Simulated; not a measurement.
Input (PBE0/def2-TZVPD):

Input:
```yaml
crystal:
  periodic: [false, false, false]
  atoms:
    - {symbol: Ti, position_ang: [1.12684954, -0.41087601, 0.01085392]}
    - {symbol: O, position_ang: [2.11951871, -0.39208638, -1.26634104]}
    - {symbol: Br, position_ang: [-1.19276684, 0.34788467, 0.28262691]}
basis:
  gaussian:
    orbitals: def2-TZVPD
hamiltonian:
  xc: {name: PBE0}
total_charge: -1
```

Output:

```
Functional definition: PBE0
integrals: 0.08 GiB planned
1146 factors; their error is unknown
mean field: 0.68 GiB planned
mean field evaluation 1: about -95193.4893 eV, gradient 3.7e1 eV
mean field evaluation 2: about -95085.3891 eV, gradient 2.8e2 eV
mean field evaluation 4: about -95195.5790 eV, gradient 1.6e1 eV
mean field evaluation 8: about -95196.0929 eV, gradient 5.1e-1 eV
mean field evaluation 16: about -95196.5349 eV, gradient 1.7e-3 eV
mean field -95196.53488912 eV, -3498.4081306461 hartree, gradient 1.3e-5 eV, S^2 0.000000; 1 other end points of the search recorded, 0 dependent functions left out
reference -95196.53492624 eV, -3498.4081320104 hartree; 33, 33 occupied and 112, 112 virtual orbitals, 1146 factors
Total energy: -95196.53492624 eV, -3498.4081320104 hartree
```

This state (charge -1, singlet) is run at the relaxed geometry of the species with charge 0 and multiplicity 2.
